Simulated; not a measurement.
Born–Oppenheimer molecular dynamics of AlH4NSSi (8 atoms, charge 0, multiplicity 1). It starts from a relaxed structure.

These are results of RKS CAM-B3LYP/STO-3G, not measurements.

| Item | Value |
| --- | --- |
| ensemble | NVT, Langevin thermostat |
| time step | 0.25 fs |
| steps asked | 266 |
| set temperature | 200 K |
| friction | 0.02 /fs |
| seed | 558698 |

First frame:

```xyz
8
Properties=species:S:1:pos:R:3
N -1.084 1.771 -0.223
Al -0.281 0.250 -0.232
Si 1.036 -1.329 0.517
S -0.079 -1.478 -1.356
H -1.000 2.492 0.510
H -1.729 2.104 -0.958
H 2.460 -1.430 0.302
H 0.676 -2.380 1.440
```

Q: What does the run give?

A: The run went to its last step.

```yaml
steps_done: 266
time_covered: 66.5 fs
mean_temperature_over_the_second_half: 150 K
spread_of_the_potential_energy_over_the_second_half: 3.5 meV per atom
mean_potential_energy_of_the_second_half_above_the_start: 15.6 meV per atom
```

The mean temperature of the second half is 25 % below the set value. A run of 0.067 ps of so small a system gives no equilibrium averages. Limits of this set-up: minimal basis.

Q: What happens to the structure?

A: The same pairs are bonded in the first frame and the last. Pairs count as bonded within 1.25 times the sum of covalent radii (0.12 Å more for H–H). Another seed would give other details.

Q: How do temperature and energy run in time?

A: 
| time (fs) | T (K) | potential energy less start (eV) |
| --- | --- | --- |
| 0.0 | 175 | 0.000 |
| 3.2 | 141 | 0.063 |
| 6.5 | 147 | 0.021 |
| 9.8 | 117 | 0.099 |
| 13.0 | 155 | 0.035 |
| 16.2 | 98 | 0.073 |
| 19.5 | 102 | 0.064 |
| 22.8 | 81 | 0.128 |
| 26.0 | 95 | 0.109 |
| 29.2 | 82 | 0.125 |
| 32.5 | 134 | 0.111 |
| 35.8 | 129 | 0.128 |
| 39.0 | 145 | 0.112 |
| 42.2 | 137 | 0.120 |
| 45.5 | 170 | 0.125 |
| 48.8 | 218 | 0.085 |
| 52.0 | 210 | 0.095 |
| 55.2 | 150 | 0.116 |
| 58.5 | 142 | 0.113 |
| 61.8 | 142 | 0.149 |
| 65.0 | 90 | 0.194 |

Time of the run: 4.9 min on 1 thread of Arm Neoverse V2, with other jobs on the host, peak memory 0.089 GiB.
